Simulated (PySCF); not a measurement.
**Where the electron goes**

Compound: C7H8NP.
Geometry (GFN2-xTB, Å), atoms numbered from 1 in this order:
```
atom  x, y, z in Å
C1     4.211    0.410    0.753
C2     3.089    0.018    0.575
C3     1.785   -0.463    0.380
C4     0.789    0.240   -0.252
N5    -0.379   -0.434   -0.332
C6    -1.587    0.128   -0.882
C7    -2.392    0.862    0.190
C8    -0.321   -1.658    0.242
P9     1.207   -2.061    0.909
H10    5.188    0.759    0.905
H11    0.871    1.228   -0.671
H12   -1.315    0.820   -1.684
H13   -2.186   -0.681   -1.310
H14   -1.806    1.674    0.613
H15   -3.300    1.273   -0.242
H16   -2.662    0.178    0.992
H17   -1.200   -2.279    0.235
```

Computed with TDDFT wB97X-D/def2-SVPD, vertical, gas phase, core orbitals frozen in the response (PySCF 2.14.0, density-fitted response routines).

Kohn–Sham orbitals with the atoms that hold most of them (Löwdin shares over 4%, at most four atoms; ? is withheld):

```
orbital  ε (eV)                           atoms
 HOMO-3  -10.10  P9 48%, C2 14%, C1 12%, C8 10%
 HOMO-2   -9.34  C1 29%, C2 25%, P9 25%, C3 10%
 HOMO-1   -8.32  C8 29%, P9 25%, C4 19%, N5 10%
   HOMO   -8.18                               ?
   LUMO       ?                               ?
 LUMO+1    1.57   C4 21%, N5 16%, C3 12%, C8 9%
 LUMO+2    2.08    C7 20%, C6 14%, C8 8%, C4 7%
```

Task: Which atoms hold the HOMO, and with what shares?

Result: C1 (bonded to C and H) 21%; C3 (bonded to 2 C and P) 19%; C2 (bonded to 2 C) 17%; P9 (bonded to 2 C) 14%. By element: carbon 57% or more, phosphorus 14%.

Task: Which atoms hold the LUMO, and with what shares?

Result: P9 (bonded to 2 C) 37%; C8 (bonded to N, P and H) 21%; C3 (bonded to 2 C and P) 12%; C1 (bonded to C and H) 7%. By element: carbon 40% or more, phosphorus 37%.

Task: What is the LUMO energy, and the HOMO–LUMO gap?

Result: ε(LUMO) = 1.17 eV; the gap is 9.34 eV (0.3433 hartree).

Task: How does S1 compare with the orbital gap of 9.34 eV?

Result: S1 is at 5.23 eV (f = 0.077), 4.11 eV below the gap, made of HOMO→LUMO (79%), HOMO-1→LUMO+1 (11%). Without the coupling terms of the response equations the lowest excitation would equal the gap.

Next come S2 at 5.34 eV (f 0.0078), HOMO-1→LUMO (62%), HOMO→LUMO+1 (32%); S3 at 5.69 eV (f 0.0022), HOMO-2→LUMO (67%), HOMO-2→LUMO+1 (20%); S4 at 5.82 eV (f 0.306), HOMO-1→LUMO+1 (48%), HOMO→LUMO+1 (22%), HOMO-1→LUMO (16%); S5 at 5.98 eV (f 0.0030), HOMO→LUMO+3 (34%), HOMO→LUMO+4 (20%), HOMO→LUMO+7 (17%).

Time: 44 s of wall time; peak memory 1.1 GiB. Hardware: one thread, Intel Xeon 6975P-C (x86_64), shared host with 32 logical CPUs at a one-minute load of 5.6.

One conformer stands for the species.
